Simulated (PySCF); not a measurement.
Isomers of C8H14F2, mass 148.106 u with the commonest isotopes. Computed with PBE0/pcSseg-1 in PySCF (dipole) on a GFN2-xTB geometry, gas phase. One conformer each, none proved a minimum here; rigid rotors.

Problem. Order these by dipole moment, largest first.
A. `[F:1][C:2]1([F:3])[CH2:4][CH2:5][CH2:6][CH2:7][CH2:8][CH2:9][CH2:10]1` with F1–C2–C4–C5 -170°, C2–C4–C5–C6 -64°, C4–C5–C6–C7 -45°, C5–C6–C7–C8 103°
B. `[F:1][CH2:2][C@@H:3]1[CH2:4][CH2:5][CH2:6][CH2:7][C@@H:8]([F:9])[CH2:10]1` with F1–C2–C3–C4 62°, C2–C3–C4–C5 166°, C3–C4–C5–C6 57°, C4–C5–C6–C7 -74°, C5–C6–C7–C8 87°
C. `[CH3:1][C:2]([CH3:3])([CH3:4])[C:5]1([CH:6]([F:7])[F:8])[CH2:9][CH2:10]1` with C2–C5–C6–F7 45°
D. `[F:1][C@H:2]1[CH2:3][CH2:4][CH2:5][C@H:6]([F:7])[CH2:8][CH2:9][CH2:10]1` with F1–C2–C3–C4 -174°, C2–C3–C4–C5 43°, C3–C4–C5–C6 -102°, C4–C5–C6–F7 -170°
E. `[CH3:1]/[C:2]([F:3])=[C:4](\[CH2:5][F:6])[C:7]([CH3:8])([CH3:9])[CH3:10]` with C2–C4–C5–F6 -70°

Solution. A (2.66 D), C (2.13 D), D (1.84 D), B (1.66 D), E (1.48 D).

Problem. Order these by out-of-plane moment Σ m c² = (Ia + Ib − Ic)/2, smallest first.
A. `[CH3:1][C:2]([CH3:3])([CH3:4])[C:5]1([CH:6]([F:7])[F:8])[CH2:9][CH2:10]1` with C2–C5–C6–F7 45°
B. `[CH3:1]/[C:2]([F:3])=[C:4](\[CH2:5][F:6])[C:7]([CH3:8])([CH3:9])[CH3:10]` with C2–C4–C5–F6 -70°
C. `[F:1][C@H:2]1[CH2:3][CH2:4][CH2:5][C@H:6]([F:7])[CH2:8][CH2:9][CH2:10]1` with F1–C2–C3–C4 -174°, C2–C3–C4–C5 43°, C3–C4–C5–C6 -102°, C4–C5–C6–F7 -170°
D. `[F:1][CH2:2][C@@H:3]1[CH2:4][CH2:5][CH2:6][CH2:7][C@@H:8]([F:9])[CH2:10]1` with F1–C2–C3–C4 62°, C2–C3–C4–C5 166°, C3–C4–C5–C6 57°, C4–C5–C6–C7 -74°, C5–C6–C7–C8 87°

Solution. D (46.25 u·Å²), C (66.55 u·Å²), B (70.29 u·Å²), A (115.78 u·Å²).

Problem. Order these by rotational constant C, largest first.
A. `[CH3:1][C:2]([CH3:3])([CH3:4])[C:5]1([CH:6]([F:7])[F:8])[CH2:9][CH2:10]1` with C2–C5–C6–F7 45°
B. `[F:1][C:2]1([F:3])[CH2:4][CH2:5][CH2:6][CH2:7][CH2:8][CH2:9][CH2:10]1` with F1–C2–C4–C5 -170°, C2–C4–C5–C6 -64°, C4–C5–C6–C7 -45°, C5–C6–C7–C8 103°
C. `[F:1][C@H:2]1[CH2:3][CH2:4][CH2:5][C@H:6]([F:7])[CH2:8][CH2:9][CH2:10]1` with F1–C2–C3–C4 -174°, C2–C3–C4–C5 43°, C3–C4–C5–C6 -102°, C4–C5–C6–F7 -170°
D. `[CH3:1]/[C:2]([F:3])=[C:4](\[CH2:5][F:6])[C:7]([CH3:8])([CH3:9])[CH3:10]` with C2–C4–C5–F6 -70°

Solution. A (1028 MHz), B (851.6 MHz), D (799.5 MHz), C (729.7 MHz).

| SMILES | point group | Ia (u·Å²) | Ib (u·Å²) | Ic (u·Å²) | κ | μa (D) | μb (D) | μc (D) |
| --- | --- | --- | --- | --- | --- | --- | --- | --- |
| F[C@H]1CCC[C@H](F)CCC1 | Cs | 250.82 | 574.85 | 692.56 | -0.77 | 0.20 | 0.00 | 1.83 |
| C/C(F)=C(\CF)C(C)(C)C | C1 | 338.03 | 434.66 | 632.12 | 0.04 | 0.23 | 0.24 | 1.45 |
| CC(C)(C)C1(C(F)F)CC1 | C1 | 310.35 | 413.03 | 491.81 | -0.35 | 1.30 | 1.64 | 0.38 |
| FC1(F)CCCCCCC1 | C1 | 270.09 | 456.08 | 593.45 | -0.50 | 2.65 | 0.05 | 0.22 |
| FC[C@@H]1CCCC[C@@H](F)C1 | C1 | 298.73 | 498.53 | 704.76 | -0.39 | 0.72 | 1.47 | 0.30 |

Run times: 5 timed runs behind this (PBE0/pcSseg-1 NMR shielding; inputs of 24 atoms) needed 54 s to 1.9 min of wall time each (median 1.7 min), on one thread of Arm Neoverse N1 (where recorded). Some hosts were shared, so the times are rough.
